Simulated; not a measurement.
P+, configuration [Ne] 3s2 3p1 3d1 (not the ground configuration). Calculated with a radial shooting solver on a logarithmic mesh with Libxc functionals: non-relativistic Kohn-Sham, LDA (Slater exchange, Perdew-Wang correlation), spin-polarised, spherical densities, point nucleus; open shells are filled with parallel spins first.

Radial electron density D(r) = 4 pi r^2 rho(r):

```
   r/bohr * D(r) (the largest magnitude, 17, reaches the edge; | marks zero)
  0.01419 |           *
  0.01613 |             *
  0.01848 |                *
    0.021 |                    *
  0.02406 |                        *
  0.02735 |                            *
  0.03133 |                                 *
  0.03561 |                                      *
  0.04047 |                                          *
  0.04637 |                                               *
   0.0527 |                                                  *
  0.06038 |                                                     *
  0.06862 |                                                      *
  0.07862 |                                                     *
  0.08936 |                                                   *
   0.1024 |                                                *
   0.1164 |                                            *
   0.1322 |                                       *
   0.1515 |                                    *
   0.1722 |                                  *
   0.1973 |                                   *
   0.2242 |                                     *
   0.2569 |                                          *
    0.292 |                                              *
   0.3345 |                                                 *
   0.3802 |                                                  *
   0.4321 |                                                *
    0.495 |                                           *
   0.5626 |                                   *
   0.6446 |                          *
   0.7326 |                  *
   0.8394 |            *
    0.954 |        *
    1.093 |      *
    1.242 |      *
    1.412 |      *
    1.617 |      *
    1.838 |     *
    2.106 |    *
    2.394 |   *
    2.743 |  *
    3.117 | *
    3.571 |*
    4.059 |*
    4.613 *
    5.285 *
    6.007 *
    6.882 *
    7.822 *
    8.961 *
    10.18 *
    11.67 *
```

D(r) has 3 maxima, at r = 0.0703, 0.371, 1.51 bohr, and minima at 0.179, 1.23 bohr, inside which lie 2.19, 10.47 electrons.

Run time: the run behind this took 0.1 s of wall time on one thread (processor not recorded).
